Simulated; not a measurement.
Reactions of H₆OSi₂Te (`O[SiH]([SiH3])[TeH]`).

Program: an electronic-structure code. Geometries: PBE0-D4/def2-TZVP. ΔE: electronic, gas phase. CCSD(T)/CBS adds triple-zeta CCSD(T) − MP2 to the extrapolated MP2 energy (def2 sets, frozen cores). This one scheme is used for every species, atoms too. Functionals use def2-TZVPP. Open shells (•) are unrestricted, without spin–orbit coupling. Spin–orbit coupling would lower the free atoms: a little for O, Si; strongly for Te. def2 core potentials past Kr. For As, Te outer-core shells are correlated without core-valence functions, so the limit isn't a true one: a few kJ/mol of doubt a bond, and 10 to 20 or more in all where bonds break to atoms. Scalar relativity is left out up to krypton. Each species was taken in one conformer, which may not be the lowest.

```json
{"reaction": "`O[SiH]([SiH3])[TeH]` + `C1[SiH2][AsH]1` → `[SiH3][As]1C[SiH2]1` + `O[SiH2][TeH]`", "CCSD(T)/CBS(def2) (kJ/mol)": "-38"}
{"reaction": "`O[SiH]([SiH3])[TeH]` + `N[SiH3]` → `O[SiH]([SiH3])N[SiH3]` + H₂Te", "CCSD(T)/CBS(def2) (kJ/mol)": "-1"}
{"reaction": "`O[SiH]([SiH3])[TeH]` + H₂O → `O[SiH](O)[SiH3]` + H₂Te", "CCSD(T)/CBS(def2) (kJ/mol)": "-30"}
{"reaction": "`O[SiH]([SiH3])[TeH]` + H–F → `O[SiH](F)[TeH]` + SiH₄", "CCSD(T)/CBS(def2) (kJ/mol)": "-144"}
{"reaction": "`O[SiH]([SiH3])[TeH]` → 6 H• + O• + 2 Si• + Te•", "CCSD(T)/CBS(def2) (kJ/mol)": "3030"}
{"reaction": "`O[SiH]([SiH3])[TeH]` + H₂S → `O[SiH]([SiH3])S` + H₂Te", "CCSD(T)/CBS(def2) (kJ/mol)": "7"}
{"reaction": "`O[SiH]([SiH3])[TeH]` + `OBN[SiH3]` → `O[SiH]([SiH3])N[SiH3]` + `OB[TeH]`", "CCSD(T)/CBS(def2) (kJ/mol)": "?"}
{"reaction": "`O[SiH]([SiH3])[TeH]` + H₂ → `[SiH3][SiH2][TeH]` + H₂O", "CCSD(T)/CBS(def2) (kJ/mol)": "66"}
{"reaction": "`O[SiH]([SiH3])[TeH]` + `O=C(O)O` → `O=C(O)O[SiH3]` + `O[SiH2][TeH]`", "CCSD(T)/CBS(def2) (kJ/mol)": "?"}
{"reaction": "`O[SiH]([SiH3])[TeH]` + `FC1CO1` → `FC1([TeH])CO1` + `O[SiH2][SiH3]`", "CCSD(T)/CBS(def2) (kJ/mol)": "?"}
```

(1) Fill in the missing values. (Estimate.)

Largest T1 diagnostic: 0.014, for `O=C(O)O`.

## Answers

(1) The program gave: `O[SiH]([SiH3])[TeH]` + `OBN[SiH3]` → `O[SiH]([SiH3])N[SiH3]` + `OB[TeH]`: +67.6 kJ/mol; `O[SiH]([SiH3])[TeH]` + `O=C(O)O` → `O=C(O)O[SiH3]` + `O[SiH2][TeH]`: -78.0 kJ/mol; `O[SiH]([SiH3])[TeH]` + `FC1CO1` → `FC1([TeH])CO1` + `O[SiH2][SiH3]`: +123.0 kJ/mol.

Wall-clock times of runs on species here (2 to 14 atoms): PBE0-D4/def2-TZVPP single point (23 runs), 0.05 to 6.5 s each on 2 to 4 threads, plus one NVIDIA H100 GPU for one of the runs; PBE0-D4/def2-TZVP relaxation (23 runs), 0.15 to 93 s each on 2 to 4 threads, plus one NVIDIA H100 GPU for 2 of the runs; CCSD(T)/def2-TZVPP single point (23 runs), 0.1 s to 4.3 min each on 2 to 4 threads, plus one NVIDIA H100 GPU for 3 of the runs; PBE0-D4/def2-TZVP vibrational analysis (22 runs), 0.15 s to 3.1 min each on 2 to 4 threads, plus one NVIDIA H100 GPU for one of the runs. They ran on various AMD EPYC, Arm Neoverse and Intel Xeon processors (where recorded). Some hosts and some GPUs were shared, so the times are rough. The program was a development build.
